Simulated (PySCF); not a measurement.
**Two-component Hartree-Fock for Po⁷⁶⁺ (polonium, charge +76)**

Start: [He] 2s2 2p4; 2p1/2 filled at m_j = -1/2, +1/2; 2p3/2 filled at m_j = +1/2, +3/2. Calculated with PySCF 2.14 in an uncontracted even-tempered set (16 s from 67 bohr⁻², ratio 2.4; 13 p from 87 bohr⁻², ratio 2.4; 5 d from 290 bohr⁻², ratio 2.6; 4 f from 440 bohr⁻², ratio 2.6): generalised Hartree-Fock with the X2C-1e Hamiltonian and a Gaussian nucleus; one run each with spin-orbit coupling (SO) switched off, then screened by Boettger's factors.

```json
{"spinor shell": "1s1/2", "electrons": "2", "ε, spin-free (eV)": "-101987.1", "ε, screened SO (eV)": "-101910.1", "weight of nominal j (screened SO)": "1.000", "rms radius, screened SO (bohr)": "0.0174"}
{"spinor shell": "2s1/2", "electrons": "2", "ε, spin-free (eV)": "-24552.3", "ε, screened SO (eV)": "-24529.5", "weight of nominal j (screened SO)": "1.000", "rms radius, screened SO (bohr)": "0.0689"}
{"spinor shell": "2p1/2", "electrons": "2", "ε, spin-free (eV)": "-22216.2", "ε, screened SO (eV)": "-24064.6", "weight of nominal j (screened SO)": "1.000", "rms radius, screened SO (bohr)": "0.0579"}
{"spinor shell": "2p3/2", "electrons": "2", "ε, spin-free (eV)": "-22216.2", "ε, screened SO (eV)": "-21494.5", "weight of nominal j (screened SO)": "1.000", "rms radius, screened SO (bohr)": "0.0658"}
```

| quantity | spin-free | screened SO |
| --- | --- | --- |
| E (hartree) | -13094.75905 | -13180.81244 |
| M_J | 2 | 2 |
| ⟨J²⟩ | 6.000 | 6.000 |
| ⟨L²⟩ | 2.000 | 3.331 |
| ⟨S²⟩ | 2.000 | 1.380 |

Each row is a mean over spinors that exchange with the open shell spreads.

Breit and QED terms are absent; they matter most for the inner s and p1/2 levels.

Densities and radii are taken from the X2C orbitals without a picture-change correction, which distorts them close to the nucleus.

Without spin-orbit coupling the j labels of p, d and f shells carry no meaning; the spin-free column gives the mean over the occupied spinors of each nl shell.

Time and hardware: of two timed runs behind this, the shorter needed 3.5 s of wall time and the longer 7.7 s, on one thread of Arm Neoverse V1. The hosts were shared with other jobs, which can slow a run. Work shared with other runs, such as the integrals, isn't counted.
